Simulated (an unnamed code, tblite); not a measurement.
Species of one formula, C₃H₅CuN₂ (singlet), each relaxed with PBE-D4/def2-SVP in the unnamed code.

The xTB rows come from tblite. Correlated methods freeze 14 core orbitals.

A: At CCSD(T)/def2-SVP, MP2/def2-TZVP the test of the restricted singlet for broken spin symmetry was undecided. B: At CCSD(T)/def2-SVP, MP2/def2-TZVP the test of the restricted singlet for broken spin symmetry was undecided.

Other spin states weren't relaxed.

A: Cu(IH)H (C₃H₅CuN₂)

B: Cu(pzH)H (C₃H₅CuN₂)

Task: Estimate their order by electronic energy at ωB97M-V/def2-TZVP, counted from the lowest.

Result: A (0.00) < B (0.05), in eV.

Task: Do the other levels pick the same lowest one?

Result: Not GFN2-xTB, PBE-D4/def2-TZVP, B97M-V/def2-TZVP, MP2/def2-SVP, MP2/def2-TZVP, CCSD/def2-SVP, CCSD(T)/def2-SVP. Energies above each level's lowest (eV):

```tsv
level	A	B
GFN1-xTB	0.00	0.09
GFN2-xTB	0.02	0.00
HF/STO-3G	0.00	1.38
HF/def2-SVP	0.00	0.04
HF/def2-TZVP	0.00	0.03
PBE-D4/def2-SVP	0.00	0.03
PBE-D4/def2-TZVP	0.00	0.00
r2SCAN-D4/def2-TZVP	0.00	0.01
B97M-V/def2-TZVP	0.03	0.00
PBE0-D4/def2-SVP	0.00	0.03
PBE0-D4/def2-TZVP	0.00	0.00
ωB97X-V/def2-TZVP	0.00	0.02
ωB97M-V/def2-TZVP	0.00	0.05
MP2/def2-SVP	0.09	0.00
MP2/def2-TZVP	0.04	0.00
CCSD/def2-SVP	0.04	0.00
CCSD(T)/def2-SVP	0.03	0.00
```
Point groups (tolerance 0.1 Å): A C2v, B Cs.

Timing (inputs of 11 atoms), wall time on Arm Neoverse V1: B97M-V/def2-TZVP single point in the unnamed code (2 runs), 14 to 15 s each on 4 threads. Each time covers all that its run computed. The hosts were shared with other jobs. The unnamed code was a development build.
